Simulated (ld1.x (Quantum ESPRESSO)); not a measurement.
Cutoff test, Fr (Z = 87), TM

- Element: francium
- Generator: ld1.x (Quantum ESPRESSO) 7.5
- Type: norm-conserving Troullier–Martins (Kleinman–Bylander form)
- Functional: BLYP
- Relativity: fully relativistic
- Frozen core: [Xe] 4f14 5d10
- Valence charge: 9
- Reference configuration: 6s2 6p6 6d0 7s0 7p1
- Partial waves: 6s (bound): rc 2.90 bohr; 6p (bound): rc 3.30 bohr; 6d (bound, empty): rc 4.00 bohr
- Local potential: the d channel
- Core correction: none

Open shells are filled in proportion to 2j + 1 (rel_dist='average').

Occupied shells without a wave of their own: 7p. They enter only through the test configuration that unscreens the potential.

The pseudo-atom Hamiltonian at the reference potential is diagonalised in spherical Bessel functions j_l(qr) that vanish at 20 bohr, with q² up to the cutoff. All-electron valence levels (Ry): 6s -2.1676, 7s -0.2140, 6p1/2 -1.2309, 7p1/2 -0.0952, 6p3/2 -0.8931, 7p3/2 -0.0765, 6d3/2 -0.0721, 6d5/2 -0.0638.

Problem. How do the lowest levels (Ry) of each channel move with the cutoff, and are there ghosts?

Solution.

```json
{"cutoff (Ry)": "8", "s #1": "-2.1582", "s #2": "-0.2381", "s #3": "-0.0294", "p1/2 #1": "-1.2298", "p1/2 #2": "-0.0954", "p1/2 #3": "0.0242", "p3/2 #1": "-0.8916", "p3/2 #2": "-0.0767", "p3/2 #3": "0.0371", "d3/2 #1": "-0.0666", "d5/2 #1": "-0.0666", "f #1": "0.0511", "f #2": "0.1609", "Σ f·Δε (mRy)": "26.6"}
{"cutoff (Ry)": "10", "s #1": "-2.1647", "s #2": "-0.2382", "s #3": "-0.0294", "p1/2 #1": "-1.2306", "p1/2 #2": "-0.0955", "p1/2 #3": "0.0242", "p3/2 #1": "-0.8922", "p3/2 #2": "-0.0767", "p3/2 #3": "0.0371", "d3/2 #1": "-0.0666", "d5/2 #1": "-0.0666", "f #1": "0.0511", "f #2": "0.1609", "Σ f·Δε (mRy)": "9.7"}
{"cutoff (Ry)": "12", "s #1": "-2.1662", "s #2": "-0.2383", "s #3": "-0.0294", "p1/2 #1": "-1.2307", "p1/2 #2": "-0.0955", "p1/2 #3": "0.0241", "p3/2 #1": "-0.8928", "p3/2 #2": "-0.0768", "p3/2 #3": "0.0371", "d3/2 #1": "-0.0666", "d5/2 #1": "-0.0666", "f #1": "0.0511", "f #2": "0.1609", "Σ f·Δε (mRy)": "4.3"}
{"cutoff (Ry)": "15", "s #1": "-2.1662", "s #2": "-0.2383", "s #3": "-0.0294", "p1/2 #1": "-1.2309", "p1/2 #2": "-0.0955", "p1/2 #3": "0.0241", "p3/2 #1": "-0.8930", "p3/2 #2": "-0.0768", "p3/2 #3": "0.0371", "d3/2 #1": "-0.0666", "d5/2 #1": "-0.0666", "f #1": "0.0511", "f #2": "0.1609", "Σ f·Δε (mRy)": "3.0"}
{"cutoff (Ry)": "18", "s #1": "-2.1669", "s #2": "-0.2383", "s #3": "-0.0294", "p1/2 #1": "-1.2309", "p1/2 #2": "-0.0955", "p1/2 #3": "0.0241", "p3/2 #1": "-0.8930", "p3/2 #2": "-0.0768", "p3/2 #3": "0.0371", "d3/2 #1": "-0.0666", "d5/2 #1": "-0.0666", "f #1": "0.0511", "f #2": "0.1609", "Σ f·Δε (mRy)": "1.6"}
{"cutoff (Ry)": "21", "s #1": "-2.1674", "s #2": "-0.2383", "s #3": "-0.0294", "p1/2 #1": "-1.2309", "p1/2 #2": "-0.0955", "p1/2 #3": "0.0241", "p3/2 #1": "-0.8930", "p3/2 #2": "-0.0768", "p3/2 #3": "0.0371", "d3/2 #1": "-0.0666", "d5/2 #1": "-0.0666", "f #1": "0.0511", "f #2": "0.1609", "Σ f·Δε (mRy)": "0.5"}
{"cutoff (Ry)": "25", "s #1": "-2.1675", "s #2": "-0.2383", "s #3": "-0.0294", "p1/2 #1": "-1.2309", "p1/2 #2": "-0.0955", "p1/2 #3": "0.0241", "p3/2 #1": "-0.8930", "p3/2 #2": "-0.0768", "p3/2 #3": "0.0371", "d3/2 #1": "-0.0666", "d5/2 #1": "-0.0666", "f #1": "0.0511", "f #2": "0.1609", "Σ f·Δε (mRy)": "0.1"}
{"cutoff (Ry)": "30", "s #1": "-2.1676", "s #2": "-0.2383", "s #3": "-0.0294", "p1/2 #1": "-1.2309", "p1/2 #2": "-0.0955", "p1/2 #3": "0.0241", "p3/2 #1": "-0.8930", "p3/2 #2": "-0.0768", "p3/2 #3": "0.0371", "d3/2 #1": "-0.0666", "d5/2 #1": "-0.0666", "f #1": "0.0511", "f #2": "0.1609", "Σ f·Δε (mRy)": "0.1"}
{"cutoff (Ry)": "400", "s #1": "-2.1676", "s #2": "-0.2383", "s #3": "-0.0294", "p1/2 #1": "-1.2309", "p1/2 #2": "-0.0955", "p1/2 #3": "0.0241", "p3/2 #1": "-0.8930", "p3/2 #2": "-0.0768", "p3/2 #3": "0.0371", "d3/2 #1": "-0.0666", "d5/2 #1": "-0.0666", "f #1": "0.0511", "f #2": "0.1609", "Σ f·Δε (mRy)": "0.0"}
```

Result: no extra level below or beside the all-electron valence levels (s, p1/2, p3/2, d3/2, d5/2, f tested); 10 mRy is reached at 10 Ry and 1 mRy at 21 Ry.

Its largest configuration-test error is +666 meV.

Time and hardware: the calculation behind this took 10 s (wall time) on one thread (processor not recorded).
